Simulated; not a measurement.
U64+, configuration [Ar] 3d10 (the NIST ground configuration).

Calculated with a radial shooting solver on a logarithmic mesh with Libxc functionals: non-relativistic Kohn-Sham, PBE, spin-polarised, spherical densities, point nucleus; relativity is left out, which matters for an element this heavy.

Energy parts (hartree):
total: -22105.3115
kinetic: 22103.6825
electron-nucleus: -47285.3905
Hartree: 3357.3803
exchange-correlation: -280.9838

Orbitals (lengths in bohr, moments of r in powers of bohr; <r^-3> diverges for s and p1/2; r(90%) holds 90 % of the orbital's charge):
| orbital | occ. | eigenvalue (hartree) | r(90%) | <1/r> | <r^2> | <r^-3> |
|---|---|---|---|---|---|---|
| 1s | 2 | -3838.702 | 0.0292 | 91.45 | 0.0003608 | - |
| 2s | 2 | -783.7435 | 0.105 | 21.75 | 0.005508 | - |
| 2p | 6 | -763.7077 | 0.0931 | 21.78 | 0.004041 | 28290 |
| 3s | 2 | -295.8238 | 0.242 | 8.799 | 0.03159 | - |
| 3p | 6 | -286.5076 | 0.233 | 8.756 | 0.02866 | 6778 |
| 3d | 10 | -269.6135 | 0.208 | 8.675 | 0.02147 | 1233 |

The highest occupied level is 3d at -7336.6 eV. Summed over all electrons, <r^2> = 0.4858 bohr^2, which gives a Langevin (diamagnetic) susceptibility term of -0.385 x 10^-6 cm^3/mol. The electron density at the nucleus is 5.589e+05 e/bohr^3. The density falls to 0.001 e/bohr^3 at r = 0.52 bohr.

Time and hardware: the calculation behind this took 0.2 s of wall time on one thread (processor not recorded).
